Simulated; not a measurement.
The numbers below are computed, except where a source is named.
Neutral thorium inside a hard spherical wall (all orbitals vanish at R), configuration held at [Rn] 6d2 7s2 and not refilled when levels cross. Level of theory: scalar-relativistic Kohn-Sham, PBEsol, spin-unpolarised, spherical densities, point nucleus (a radial shooting solver on a logarithmic mesh with Libxc functionals). Eigenvalues in eV, with the zero of energy where the potential of the charges vanishes at infinity; a dash marks a level that is unbound or too diffuse for the functional's potential to be trusted. A positive occupied level is held by the wall or, in an anion where self-interaction has pushed it up, behind a barrier. The pressure on the wall is -dE/dV.

R (bohr),E (hartree),kinetic (hartree),e(6s),e(6p),e(7s),e(6d),"e(7p, empty)","e(7d, empty)",pressure (GPa)
free,-26441.0492,30855.147,-45.956,-23.349,-4.448,-3.103,-1.228,-,0
20,-26441.0492,30855.147,-45.956,-23.349,-4.448,-3.103,-1.228,0.680,< 0.0001
12,-26441.0490,30855.151,-45.930,-23.324,-4.429,-3.081,-1.133,1.884,0.00499
10,-26441.0469,30855.170,-45.813,-23.210,-4.338,-2.983,-0.882,3.066,0.0581
8,-26441.0304,30855.289,-45.263,-22.684,-3.870,-2.524,0.084,5.909,0.708
7,-26440.9966,30855.489,-44.523,-21.985,-3.144,-1.885,1.403,8.935,2.59
5,-26440.6120,30857.268,-40.470,-18.266,2.584,2.192,10.678,25.423,45.9
4,-26439.5918,30861.614,-34.905,-13.062,14.271,9.175,27.594,50.114,278
3.5,-26438.1516,30867.500,-29.556,-7.594,28.314,17.008,46.301,74.940,800
3,-26434.8246,30880.260,-20.362,2.842,56.290,32.213,81.297,118.66,2610

Timing: 10 timed runs behind this took 0.17 to 0.18 s of wall time each (median 0.17 s), on one thread (processor not recorded).
